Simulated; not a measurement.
Results at the PBE0-D4/def2-TZVP geometry: LUMO energy (B3LYP/def2-TZVPP) -0.74 eV; size of the dipole moment (ωB97M-V/def2-TZVPP) 2.29 D; HOMO–LUMO gap (PBE/def2-TZVPP) 5.54 eV.

Each molecule was computed in one conformer, which needn't be the lowest.

Question: Which molecule gave them?
A. `CC#CB(S)Cl`
B. `C[SiH2][GeH2][F]`
C. `F[CH]([SiH3])[GeH3]`
D. `C=C1C=C1Cl`

Answer: B. The others give `CC#CB(S)Cl`: -1.78, 1.83, 4.13; `F[CH]([SiH3])[GeH3]`: -0.03, 1.37, 6.19; `C=C1C=C1Cl`: -0.93, 1.68, 3.42.

B3LYP here is the variant with VWN-RPA as its local correlation; programs differ in this.

Wall-clock times of runs on species here: PBE0-D4/def2-TZVP vibrational analysis (2 runs), 2.4 min each. They ran on 2 to 4 threads of Arm Neoverse V1 (where recorded). Some shared hosts; development build.
